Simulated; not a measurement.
The numbers below are computed, except where a source is named.
The mendelevium ion Md84+, configuration [Ne] 3s2 3p5.

Level of theory: non-relativistic Kohn-Sham, LDA (Slater exchange, Perdew-Wang correlation), spin-unpolarised, spherical densities, point nucleus; relativity is left out, which matters for an element this heavy (a radial shooting solver on a logarithmic mesh with Libxc functionals).

Energy parts (hartree):
| part | energy |
|---|---|
| total | -22732.1440 |
| kinetic | 22730.2528 |
| electron-nucleus | -47050.3169 |
| Hartree | 1792.9223 |
| exchange-correlation | -205.0022 |

Orbitals (lengths in bohr, moments of r in powers of bohr; r(max) is where P^2 peaks):
orbital  occ.  eigenvalue (hartree)    r(max)
1s          2             -4765.040  0.009942
2s          2             -1066.859   0.05339
2p          6             -1046.959   0.04124
3s          2             -442.9530    0.1381
3p          5             -435.0930    0.1285

The highest occupied level is 3p at -11839.5 eV. The electron density at the nucleus is 7.435e+05 e/bohr^3. The density falls to 0.001 e/bohr^3 at r = 0.44 bohr. Summed over all electrons, <r^2> = 0.1820 bohr^2, which gives a Langevin (diamagnetic) susceptibility term of -0.144 x 10^-6 cm^3/mol.

Time and hardware: the run behind this needed 0.04 s on one thread (processor not recorded).
